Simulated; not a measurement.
`N[SiH2]C(F)[TeH]` + `O=C(S)[SeH]` → `N[SiH2]C(=O)[SeH]` + `FC(S)[TeH]`  (redistribution)

Gas-phase electronic energies from the program, PBE0-D4/def2-TZVP geometries. CBS: MP2 limit from def2 TZ/QZ plus the TZ coupled-cluster correction, frozen cores. Functionals use def2-TZVPP. B3LYP here is the variant with VWN-RPA as its local correlation; programs differ in this. def2 core potentials past Kr. For Se, Te outer-core shells are correlated without core-valence functions, which leaves a few kJ/mol of doubt a bond. Scalar relativity is left out up to krypton. Each species was taken in one conformer, which may not be the lowest.

```csv
level,ΔE (kcal/mol)
B3LYP,6.4
SCS-MP2/def2-TZVPP,6.9
HF/def2-QZVPP,5.5
SCS-MP2/def2-QZVPP,6.9
```

(1) What does CCSD(T)/CBS give? (An estimate is asked.)

Largest T1 diagnostic among the species: 0.015.

## Answers

(1) Computed: +6.9 kcal/mol. The listed levels differ from it by -0.5, 0.0, -1.4, 0.0 kcal/mol.

The D4 term adds +0.8 kcal/mol with B3LYP and +0.4 kcal/mol with PBE0; it sums over pairs of atoms, weighted by their polarisabilities, and B3LYP, whose exchange is more repulsive, gets the larger term. In def2-TZVPP, CCSD(T) changes the Hartree–Fock value by +1.4 kcal/mol (the triples alone add +0.3 kcal/mol) and MP2 changes it by +2.4 kcal/mol.

CCSD(T)/CBS has its own doubt, a few kJ/mol and more with outer-core shells, so smaller differences from it don't rank the levels.

Wall-clock times of runs on species here (6 to 11 atoms): PBE0-D4/def2-TZVPP single point (4 runs), 2.7 to 7 s each on 2 to 4 threads; PBE0-D4/def2-TZVP vibrational analysis (2 runs), 1.9 to 2.5 min each on 2 threads. They ran on various AMD EPYC, Arm Neoverse and Intel Xeon processors. The hosts were shared, and the program was a development build.
